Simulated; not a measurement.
`N[SiH](F)F`. The species carries charge 0 and has multiplicity 1.

```xyz
7

N    -0.8691    0.0243   -0.5918
Si    0.5137   -0.1116    0.3591
F     1.7354   -0.4532   -0.5933
F     0.9460    1.2277    1.1003
H    -1.7895   -0.0536   -0.1934
H    -0.8747    0.5063   -1.4755
H     0.3382   -1.1399    1.3947
```

Problem. What are the harmonic wavenumbers in cm⁻¹ at PBE0-D4/def2-TZVP (finite differences of forces, unscaled)? (Best estimate.)

Solution. The program gave: 120, 274, 336, 346, 377, 734, 825, 846, 893, 956, 985, 1578, 2310, 3620, 3716.

Problem. Is this a minimum?

Solution. Yes, all 15 modes are real.

Problem. Give the ideal-gas thermochemistry at 298.15 K and 1 bar (rigid rotor, harmonic oscillator; point group C1, symmetry number 1).

Solution. Zero-point energy 107.2 kJ/mol; H(298) − E = 123.9 kJ/mol; entropy 306.8 J/(mol·K), of which translation 164.0, rotation 104.6, vibration 38.2; G(298) − E = 32.4 kJ/mol.

Problem. And at 400, 500, 600, 800 and 1000 K?

Solution. 
| T (K) | H − E (kJ/mol) | S (J/mol/K) | G − E (kJ/mol) |
| --- | --- | --- | --- |
| 400 | 133.0 | 332.9 | -0.2 |
| 500 | 143.0 | 355.2 | -34.6 |
| 600 | 153.9 | 375.0 | -71.1 |
| 800 | 177.4 | 408.8 | -149.6 |
| 1000 | 202.6 | 436.9 | -234.3 |

Problem. Rotational constants (cm⁻¹)?

Solution. 0.2412, 0.2126, 0.1308.

Wall times of runs on this molecule (7 atoms): PBE0-D4/def2-TZVP relaxation, 30 s; PBE0-D4/def2-TZVP vibrational analysis, 71 s. They ran on 2 threads of AMD EPYC 7R13. The hosts were shared with other jobs. The program was a development build.
